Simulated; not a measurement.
# Molecular dynamics of BClFH₂N

input.yaml

```yaml
crystal:
  periodic: [false, false, false]
  atoms:
    - { symbol: B, position_ang: [0.080146, 0.044306, -0.012998] }
    - { symbol: Cl, position_ang: [-0.035674, -0.612339, 1.636359] }
    - { symbol: "N", position_ang: [1.27922, 0.005524, -0.720098] }
    - { symbol: H, position_ang: [2.1291, -0.389952, -0.340483] }
    - { symbol: H, position_ang: [1.361194, 0.37601, -1.65976] }
    - { symbol: F, position_ang: [-1.012187, 0.576451, -0.558019] }
basis:
  gaussian: { orbitals: def2-SVP }
hamiltonian:
  xc: b3lyp
  dispersion: d4
md:
  timestep: 0.25
  n_steps: 300
  ensemble: nvt_nose_hoover
  temperature: 300.0
  initial_velocities: maxwell_boltzmann
  seed: 782865
  temperature_schedule:
    - { n_steps: 75, end_temperature: 300.0 }
    - { n_steps: 225, end_temperature: 900.0 }
```

Command:

```bash
$ dft run input.yaml --threads 1 --pin off --max-ram 2048MiB --backend cpu --events-out ev --progress --plain --runs-dir out
```

It starts from a relaxed structure.

Output, in part (step lines, the closing report, with atoms numbered from 0):

```
md step     0: t =     0.00 fs  T =   300.0 K (target 300.0 K)  F+E_penalty+E_count = -17435.56812175 eV  E_kin = 0.155112 eV  conserved = -17435.41300975 eV  (25 SCF iters)
md step     1: t =     0.25 fs  T =   296.4 K (target 300.0 K)  F+E_penalty+E_count = -17435.56624242 eV  E_kin = 0.153254 eV  conserved = -17435.41298875 eV  (23 SCF iters)
md step     2: t =     0.50 fs  T =   286.2 K (target 300.0 K)  F+E_penalty+E_count = -17435.56093530 eV  E_kin = 0.147990 eV  conserved = -17435.41294558 eV  (23 SCF iters)
md step     3: t =     0.75 fs  T =   270.7 K (target 300.0 K)  F+E_penalty+E_count = -17435.55285664 eV  E_kin = 0.139971 eV  conserved = -17435.41288628 eV  (23 SCF iters)
md step     4: t =     1.00 fs  T =   251.6 K (target 300.0 K)  F+E_penalty+E_count = -17435.54292551 eV  E_kin = 0.130108 eV  conserved = -17435.41281792 eV  (23 SCF iters)
md step     5: t =     1.25 fs  T =   231.1 K (target 300.0 K)  F+E_penalty+E_count = -17435.53221114 eV  E_kin = 0.119464 eV  conserved = -17435.41274807 eV  (23 SCF iters)
md step     6: t =     1.50 fs  T =   211.1 K (target 300.0 K)  F+E_penalty+E_count = -17435.52181182 eV  E_kin = 0.109129 eV  conserved = -17435.41268411 eV  (23 SCF iters)
md step     7: t =     1.75 fs  T =   193.6 K (target 300.0 K)  F+E_penalty+E_count = -17435.51273698 eV  E_kin = 0.100107 eV  conserved = -17435.41263244 eV  (23 SCF iters)
[... lines left out ...]
md step   297: t =    74.25 fs  T =   132.2 K (target 890.7 K)  F+E_penalty+E_count = -17435.45264477 eV  E_kin = 0.068365 eV  conserved = -17435.41252820 eV  (26 SCF iters)
md step   298: t =    74.50 fs  T =   140.4 K (target 893.3 K)  F+E_penalty+E_count = -17435.45672384 eV  E_kin = 0.072599 eV  conserved = -17435.41256382 eV  (24 SCF iters)
md step   299: t =    74.75 fs  T =   153.9 K (target 896.0 K)  F+E_penalty+E_count = -17435.46356272 eV  E_kin = 0.079587 eV  conserved = -17435.41262085 eV  (24 SCF iters)
md step   300: t =    75.00 fs  T =   171.0 K (target 898.7 K)  F+E_penalty+E_count = -17435.47225399 eV  E_kin = 0.088439 eV  conserved = -17435.41268821 eV  (26 SCF iters)
Total energy: -17435.47244722 eV, -640.7417942477 hartree
Atom 0 at     0.079501    -0.016215    -0.043529 Å, force    -0.146044     0.984491     0.166335 eV/Å
Atom 1 at    -0.043267    -0.608953     1.647128 Å, force     0.107909    -0.128418    -0.462943 eV/Å
Atom 2 at     1.297219     0.029677    -0.733701 Å, force    -1.161092     0.710331    -1.553604 eV/Å
Atom 3 at     2.106089    -0.416453    -0.394751 Å, force     1.195443    -0.613602     0.545413 eV/Å
Atom 4 at     1.413671     0.424502    -1.696612 Å, force    -0.364326    -0.499727     1.292489 eV/Å
Atom 5 at    -1.012485     0.585596    -0.545877 Å, force     0.368110    -0.453075     0.012311 eV/Å
Dipole moment:     0.515919    -0.046688    -0.366523 e Å
```

The steps, from the saved trajectory:

```tsv
time (fs)	T (K)	potential energy less start (eV)	conserved less start (meV/atom)
0	300	0.000	0.00
2.5	169	0.068	0.07
5	217	0.043	0.01
7.5	96	0.106	0.06
10	107	0.100	0.04
12.5	85	0.112	0.04
15	72	0.119	0.05
17.5	150	0.078	0.01
20	95	0.107	0.07
22.5	222	0.042	0.01
25	151	0.080	0.07
27.5	252	0.028	0.01
30	174	0.069	0.06
32.5	203	0.055	0.03
35	153	0.082	0.04
37.5	109	0.106	0.06
40	137	0.091	0.03
42.5	69	0.127	0.06
45	156	0.083	0.01
47.5	88	0.119	0.07
50	207	0.058	0.02
52.5	188	0.070	0.06
55	243	0.044	0.04
57.5	225	0.055	0.04
60	174	0.084	0.05
62.5	191	0.077	0.02
65	81	0.135	0.08
67.5	148	0.102	0.03
70	82	0.138	0.08
72.5	200	0.078	0.01
75	171	0.096	0.05
```

All steps were run. The conserved energy stayed within 0.082 meV per atom of its start (net change 0.054 meV per atom), so the integration is sound. The schedule's set-point averaged 700 K over the second half and the system 153 K, so it lags behind the ramp. A run of 0.075 ps of so small a system gives no equilibrium averages.

The same pairs are bonded in the first frame and the last. Pairs count as bonded within 1.25 times the sum of covalent radii (0.12 Å more for H–H).

Last frame:

```xyz
6
Properties=species:S:1:pos:R:3
B 0.080 -0.016 -0.043
Cl -0.043 -0.609 1.647
N 1.297 0.030 -0.734
H 2.106 -0.416 -0.395
H 1.414 0.424 -1.697
F -1.012 0.586 -0.546
```

Time of the run: 7.4 min on 1 thread of Intel(R) Xeon(R) Platinum 8488C (Sapphire Rapids), with other jobs on the host, peak memory 0.14 GiB.
